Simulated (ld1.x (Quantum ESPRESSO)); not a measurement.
# Building the PAW potential for silver (Ag) (LDA (PZ), scalar-relativistic).

- Element: Ag (Z = 47)
- Generator: ld1.x (Quantum ESPRESSO) 7.5
- Type: PAW
- Functional: LDA (PZ)
- Relativity: scalar-relativistic
- Frozen core: [Ar] 3d10
- Valence charge: 19
- Reference configuration: 4s2 4p6 4d9.5 5s0 5p0 (charge +1.5)
- Partial waves: 4s (bound): rcut 1.20, rcutus 1.35 bohr; 5s (bound, empty): rcut 1.20, rcutus 1.35 bohr; 4p (bound): rcut 1.55, rcutus 1.65 bohr; 5p (bound, empty): rcut 1.55, rcutus 1.65 bohr; 4d (bound): rcut 0.95, rcutus 1.10 bohr; 4d channel at 0.05 Ry: rcut 0.95, rcutus 1.10 bohr
- Local potential: all-electron potential smoothed inside 1.00 bohr (lloc = -1)
- Core correction: a·sin(br)/r model core, default radius (ld1.x builds one for every PAW set, though the input has nlcc=.false.)
- Augmentation charge: BG, radius 0.70 bohr

Q: Does the generator finish with these settings?

A: No. ld1.x (Quantum ESPRESSO) 7.5 stopped with "new_paw_hamiltonian: negative rho": the spherical valence density built from the smooth waves and the augmentation charge turned negative at some radius.

The calculation behind this lasted 0.23 s of wall time on one thread (processor not recorded).
